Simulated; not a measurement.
The numbers below are computed, except where a source is named.
Hf I, 72 electrons, occupied as [Xe] 4f14 5d2 6s1 6d1 (not the ground configuration). Level of theory: scalar-relativistic Kohn-Sham, B86b exchange with PBE correlation, spin-unpolarised, spherical densities, finite nucleus; Fermi nuclear charge, rms radius 5.347 fm (a radial shooting solver on a logarithmic mesh with Libxc functionals).

Radial electron density D(r) = 4 pi r^2 rho(r):

```
   r/bohr * D(r) (the largest magnitude, 131, reaches the edge; | marks zero)
 0.004588 |                      *
 0.005471 |                          *
 0.006472 |                              *
 0.007718 |                                  *
  0.00913 |                                     *
  0.01089 |                                       *
  0.01288 |                                        *
  0.01536 |                                       *
  0.01817 |                                      *
  0.02166 |                                    *
  0.02562 |                                   *
  0.03031 |                                     *
  0.03614 |                                          *
  0.04276 |                                               *
  0.05099 |                                                     *
  0.06031 |                                                      *
  0.07192 |                                                   *
  0.08508 |                                             *
   0.1014 |                                         *
     0.12 |                                          *
   0.1431 |                                               *
   0.1693 |                                                 *
   0.2019 |                                           *
   0.2388 |                                *
   0.2847 |                        *
   0.3368 |                        *
   0.4016 |                            *
   0.4751 |                            *
   0.5665 |                      *
   0.6702 |               *
   0.7991 |          *
   0.9453 |       *
    1.118 |     *
    1.333 |   *
    1.577 |  *
    1.881 | *
    2.225 |*
    2.653 |*
    3.139 *
    3.743 *
    4.427 *
    5.279 *
    6.245 *
    7.447 *
    8.809 *
     10.5 *
    12.43 *
    14.82 *
    17.53 *
     20.9 *
    24.72 *
    29.48 *
```

D(r) has 5 maxima, at r = 0.0129, 0.0584, 0.163, 0.439, 9.93 bohr, and minima at 0.0248, 0.106, 0.308, 6.55 bohr, inside which lie 1.91, 11.06, 29.79, 71.09 electrons.

The run behind this took 0.21 s on one thread (processor not recorded).
